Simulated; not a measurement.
Computed with an electronic-structure code on PBE0-D4/def2-TZVP structures; ΔE is electronic, products minus reactants. CBS: MP2 limit from def2 TZ/QZ plus the TZ coupled-cluster correction, frozen cores. This one scheme is used for every species. DFT in def2-TZVPP. Each species was taken in one conformer, which may not be the lowest.

Reaction (ligand exchange at the Al–C bond): `C=[CH][AlH][F]` + silanol → `[F][AlH][O][SiH3]` + ethylene

`C=[CH][AlH][F]`:

```xyz
8

C    -1.192    0.701    0.066
C    -0.452   -0.352    0.424
Al    1.338   -0.473   -0.277
F     2.310   -1.746    0.126
H    -0.810    1.473   -0.600
H    -2.213    0.854    0.413
H    -0.906   -1.081    1.093
H     1.925    0.625   -1.245
```

`O[SiH3]`:

Cartesian coordinates in Å:
```
O -0.426 0.710 0.978
Si -0.040 -0.215 -0.330
H 0.287 0.997 1.550
H 0.880 0.500 -1.256
H -1.320 -0.503 -1.015
H 0.617 -1.489 0.073
```

`[F][AlH][O][SiH3]`:

Z-matrix (Å, degrees):
```
Si
O 1 1.628
H 1 1.486 2 109.6
H 1 1.486 2 110.6 3 -120.2
H 1 1.486 2 109.6 3 119.7
Al 2 1.670 1 168.5 3 102.9
F 6 1.644 2 119.0 1 -1.2
H 6 1.562 2 121.8 1 178.9
```

`C=C`:

Z-matrix (Å, degrees):
```
C
C 1 1.323
H 1 1.085 2 121.7
H 1 1.085 2 121.7 3 -180.0
H 2 1.085 1 121.7 3 -0.0
H 2 1.085 1 121.7 3 -180.0
```

Task: Is it downhill or uphill in electronic energy at CCSD(T)/CBS, and by how much? (Estimate.)

Result: The calculation gave: Downhill: ΔE = -155.4 kJ/mol.

Task: What do these levels give: PBE-D4, r2SCAN-D4, B97M-V, BHLYP-D4, ωB97X-V, CAM-B3LYP? (Best estimate.)

Result: Computed: PBE-D4 -141.1, r2SCAN-D4 -153.9, B97M-V -154.4, BHLYP-D4 -163.5, ωB97X-V -152.9, CAM-B3LYP -160.0 kJ/mol.

Largest T1 diagnostic among the species: 0.012.

In def2-TZVPP, CCSD(T) changes the Hartree–Fock value by +13.7 kJ/mol (the triples alone add +2.9 kJ/mol) and MP2 changes it by +12.6 kJ/mol. From BLYP to BHLYP (50 % exact exchange), in def2-TZVPP and without D4, ΔE moves by −9.9 kJ/mol. At CCSD(T), def2-SVP lies −6.6 kJ/mol from the extrapolated value and def2-TZVPP −0.3 kJ/mol.

Wall times of runs on species here (6 to 8 atoms): CCSD(T)/def2-SVP single point (4 runs), 0.35 to 2.7 s each; PBE0-D4/def2-TZVPP single point (4 runs), 0.5 to 3.8 s each; B97M-V/def2-TZVPP single point (4 runs), 1.6 to 8 s each; PBE0-D4/def2-TZVP vibrational analysis (4 runs), 12 to 98 s each. They ran on 2 threads of AMD EPYC 7R13 (where recorded). Some hosts were shared, so the times are rough. The program was a development build.
